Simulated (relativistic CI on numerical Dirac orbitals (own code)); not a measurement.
**What each ingredient does to the levels of Bk⁶⁰⁺**

Base calculation: Dirac-Coulomb-Breit CI, separate exchange-only KLI orbitals for each configuration, a model potential for QED, unscaled Slater integrals.

Configuration list (outside the closed core [Ar] 3d10): 4s²4p⁶4d, 4s²4p⁶4f, 4s²4p⁵4d², 4s²4p⁵4d4f, 4s4p⁶4d², 4s4p⁶4d4f, 4s²4p⁶5s, 4s²4p⁶5p, 4s²4p⁶5d, 4s²4p⁵4d5s, 4p⁶4d²4f, 4s²4p⁶5f, 4s4p⁶4f5s, 4s²4p⁵4d5p, 4s²4p⁶5g, 4s²4p⁵4d5d, 4s4p⁶4d5s, 4p⁶4d³, 4p⁵4d⁴, 4p⁵4d³4f, 4p⁶4d4f², 4p⁶4f³, 4p⁵4d²4f², 4p⁵4d4f³, 4p⁶4f²5s, 4s4p⁶4f², 4s4p⁵4f³, 4s4p⁶4f5p, 4s4p⁵4f²5p, 4p⁶4f²5p. Double excitations out of closed p, d and f shells are left out; levels of such configurations are missing from the list, as are those of other unlisted configurations, and high levels can miss mixing partners. These lack a partner that the ground configuration has and come out too high: 4s²4p⁵4d5s, 4s²4p⁵4d5p, 4s²4p⁵4d5d, 4s²4p⁶5d, 4s²4p⁶5f.

The lowest level and the first level of each name with at least 55 % of one term (blank where a level has no safe partner in the second run):

```csv
Level,Base (eV),Shift (eV)
4s²4p⁶4d ²D3/2,0.000,0.000
4s²4p⁶4d ²D5/2,79.651,+0.027
4s²4p⁵4d² ⁴D°1/2,242.453,-2.312
4s²4p⁵4d² ⁴G°9/2,319.068,-1.904
4s²4p⁵4d² ²H°11/2,325.842,-1.821
4s²4p⁵4d² ²G°9/2,337.846,-2.164
4s²4p⁵4d² ²P°1/2,365.143,-2.126
4s²4p⁶4f ²F°7/2,388.592,-1.903
4s²4p⁶4f ²F°5/2,391.860,-2.147
4s²4p⁵4d² ⁴G°11/2,398.222,-1.817
4s²4p⁵4d4f ⁴G5/2,595.412,
4s²4p⁵4d4f ⁴D1/2,610.459,
```

At this charge energies of transitions that change n are usually good to better than 1 %, and those within a shell (Δn = 0) to a few per cent.

Problem. One thing was changed in a second run, which moved the levels as shown. Which?
A. only the first 3 configurations
B. Breit term removed
C. QED terms removed
D. P86 correlation estimate
E. configuration mixing switched off

Solution. A. Only the first 3 configurations. With fewer configurations the levels that remain lose their mixing partners.

LS names give the leading component of a level, which can be under half, so a name can repeat, a term be missing and a line seem to break the LS rules.

Time and hardware: of two timed runs behind this, the shorter took 0.34 s of wall time and the longer 22 s, on one thread of Intel Xeon Platinum 8259CL (Skylake/Cascade Lake). The hosts were shared, so the times are rough.
